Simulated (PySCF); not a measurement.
Al(H)3(OMe2) (C2H9AlO), SMILES COC.[AlH3] (of its parts, which are bonded in the computed structure), neutral, multiplicity 1.

Geometry: B3LYP-D3(BJ)/def2-SVP. The structure was generated by enumeration; whether it is a known compound was not checked.

Level of theory: TDA-PBE/def2-SVPD run with PySCF 2.14.0.

Vertical excitations. The molecule is in vacuum. State labels are in the subgroup Cs.

```csv
state,symmetry,energy (eV),λ (nm),f,main pairs
S1,A',5.44,228,0.010,HOMO→LUMO 99 %
S2,A",5.59,222,0.011,HOMO−1→LUMO 99 %
S3,A',5.89,210,0.016,HOMO→LUMO+1 99 %
S4,A",6.05,205,0.020,HOMO−1→LUMO+1 99 %
S5,A",6.57,189,0.004,HOMO→LUMO+2 98 %
S6,A',6.73,184,0.002,"HOMO→LUMO+3 76 %, HOMO−1→LUMO+2 22 %"
S7,A',6.77,183,0.013,"HOMO−1→LUMO+2 75 %, HOMO→LUMO+3 21 %"
S8,A',6.93,179,0.079,HOMO→LUMO+4 97 %
S9,A",6.95,178,0.019,HOMO−1→LUMO+3 91 %
S10,A",7.08,175,0.035,HOMO−1→LUMO+4 97 %
T1,A',5.20,239,0,HOMO→LUMO 98 %
T2,A",5.34,232,0,HOMO−1→LUMO 97 %
T3,A',5.79,214,0,HOMO→LUMO+1 98 %
T4,A",5.94,209,0,HOMO−1→LUMO+1 98 %
```
Triplets are in the Tamm–Dancoff approximation.
